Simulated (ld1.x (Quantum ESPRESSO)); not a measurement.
# PBE TM dataset for V, scalar-relativistic all-electron reference.

The input file (ld1.x (Quantum ESPRESSO) 7.5):

```
&input
   title='V', zed=23., rel=1, dft='PBE', iswitch=3,
   config='[Ar] 3d3 4s2 4p0',
   nld=3, rlderiv=1.60, eminld=-7.0, emaxld=5.0, deld=0.02
 /
 &inputp
   pseudotype=2, tm=.true., lloc=-1, rcloc=1.35,
   nlcc=.true., rcore=0.40,
   file_pseudopw='V.UPF', file_wfcaegen='ae.wfc', file_wfcncgen='nc.wfc', file_beta='beta', file_chi='chi'
 /
3
3S  1  0   2.00   0.00  0.85  0.85  0.0
3P  2  1   6.00   0.00  1.05  1.05  0.0
3D  3  2   3.00   0.00  1.45  1.45  0.0
 &test
   configts(1)='3s2 3p6 3d3 4s2 4p0'
 /
```

Command:

```bash
ld1.x < V.in > V.out
```

Output (shortened: banner, matrices, multipoles, cross overlaps and the repeated all-electron block are left out):

```
Program LD1 v.7.5
     --------------------------- All-electron run ----------------------------

     V
     scalar relativistic calculation

     atomic number is 23.00
     dft =PBE   lsd =0 sic =0 latt =0  beta=0.20 tr2=1.0E-14
     Exchange-correlation= PBE
                           (   1   4   3   4   0   0   0)
     mesh =1181 r(mesh) = 100.93793 a.u. xmin = -7.00 dx = 0.01250
     1 Ry =  13.60569312 eV, c = 137.03599908

     n l     nl                  e(Ry)          e(Ha)          e(eV)
     1 0     1S 1( 2.00)      -394.2962      -197.1481     -5364.6728
     2 0     2S 1( 2.00)       -44.2933       -22.1466      -602.6404
     2 1     2P 1( 6.00)       -36.9815       -18.4907      -503.1587
     3 0     3S 1( 2.00)        -5.1622        -2.5811       -70.2352
     3 1     3P 1( 6.00)        -3.2370        -1.6185       -44.0412
     3 2     3D 1( 3.00)        -0.3796        -0.1898        -5.1645
     4 0     4S 1( 2.00)        -0.3456        -0.1728        -4.7020
     4 1     4P 1( 0.00)        -0.1061        -0.0531        -1.4439

     final scf error:  5.2E-15 reached in  29 iterations

     Etot =   -1898.012815 Ry,    -949.006408 Ha,  -25823.779905 eV

     Ekin =    1915.596250 Ry,     957.798125 Ha,   26063.014723 eV
     Encl =   -4517.437358 Ry,   -2258.718679 Ha,  -61462.866401 eV
     Eh   =     794.052679 Ry,     397.026339 Ha,   10803.637071 eV
     Exc  =     -90.224385 Ry,     -45.112193 Ha,   -1227.565299 eV

     normalization and overlap integrals

     s(1S/1S) =  1.000000  <r> =   0.0664  <r2> =    0.0059  r(max) =   0.0435
     s(2S/2S) =  1.000000  <r> =   0.3082  <r2> =    0.1123  r(max) =   0.2565
     s(2P/2P) =  1.000000  <r> =   0.2741  <r2> =    0.0926  r(max) =   0.2074
     s(3S/3S) =  1.000000  <r> =   0.9484  <r2> =    1.0380  r(max) =   0.8204
     s(3P/3P) =  1.000000  <r> =   1.0166  <r2> =    1.2187  r(max) =   0.8411
     s(3D/3D) =  1.000000  <r> =   1.4490  <r2> =    2.8547  r(max) =   0.8954
     s(4S/4S) =  1.000000  <r> =   3.3503  <r2> =   12.9900  r(max) =   2.7580
     s(4P/4P) =  1.000000  <r> =   4.7239  <r2> =   26.4989  r(max) =   3.6310

     ------------------------ End of All-electron run ------------------------

     --------------------- Generating NC pseudopotential ---------------------

      Generating local potential from pseudized AE potential:
      Matching radius rcloc =   1.3500

      Local pseudo, rcloc= 1.336 Estimated cut-off energy=    13.87 Ry

      Computing core charge for nlcc:

       r > 0.40 : true rho core
       r < 0.40 : rho core = a sin(br)/r    a=  54.31  b=   6.37

      Integrated core pseudo-charge :   6.94

      Wfc   3S  rcut= 0.852  Using Troullier-Martins method

      Wfc   3P  rcut= 1.040  Using Troullier-Martins method

      Wfc   3D  rcut= 1.440  Using Troullier-Martins method

     ------------------- End of pseudopotential generation -------------------

     Computing logarithmic derivative in   1.60124
     Computing logarithmic derivative in   1.60124
     Computing the partial wave expansion
     R is outside the sphere for l=    0 j= 0.00
     R is outside the sphere for l=    1 j= 0.00
     R is outside the sphere for l=    2 j= 0.00

     ---------------------- Testing the pseudopotential ----------------------

     V
     scalar relativistic calculation

     atomic number is 23.00   valence charge is 13.00
     dft =PBE   lsd =0 sic =0 latt =0  beta=0.20 tr2=1.0E-14
     mesh =1181 r(mesh) = 100.93793 xmin = -7.00 dx = 0.01250

     n l     nl             e AE (Ry)        e PS (Ry)    De AE-PS (Ry)
     1 0     3S   1( 2.00)       -5.16220       -5.16232        0.00013
     2 1     3P   1( 6.00)       -3.23697       -3.23702        0.00006
     3 2     3D   1( 3.00)       -0.37958       -0.37958        0.00000
     2 0     4S   1( 2.00)       -0.34559       -0.34322       -0.00237
     3 1     4P   1( 0.00)       -0.10613       -0.10738        0.00126

     eps = 3.9E-15  iter = 16

     Etot =   -1898.012815 Ry,    -949.006408 Ha,  -25823.779905 eV
     Etotps =  -160.579899 Ry,     -80.289950 Ha,   -2184.800828 eV

     Ekin =      63.317934 Ry,      31.658967 Ha,     861.484376 eV
     Encl =    -297.710726 Ry,    -148.855363 Ha,   -4050.560771 eV
     Ehrt =     115.508897 Ry,      57.754449 Ha,    1571.578611 eV
     Ecxc =     -36.339321 Ry,     -18.169661 Ha,    -494.421653 eV
     (Ecc =     -17.937277 Ry,      -8.968638 Ha,    -244.049080 eV)
     Epseu=      -5.356683 Ry,      -2.678342 Ha,     -72.881390 eV

     ---------------------- End of pseudopotential test ----------------------
```

ld1.x takes every shell without a wave as core, so the model core holds the 4s electrons as well and exchange and correlation see them twice. This cancels in the reference configuration, but the file is broken for other ones, and its errors say nothing about a proper core correction.

Generation and configuration tests took about 1.1 s on one core of a shared server CPU.
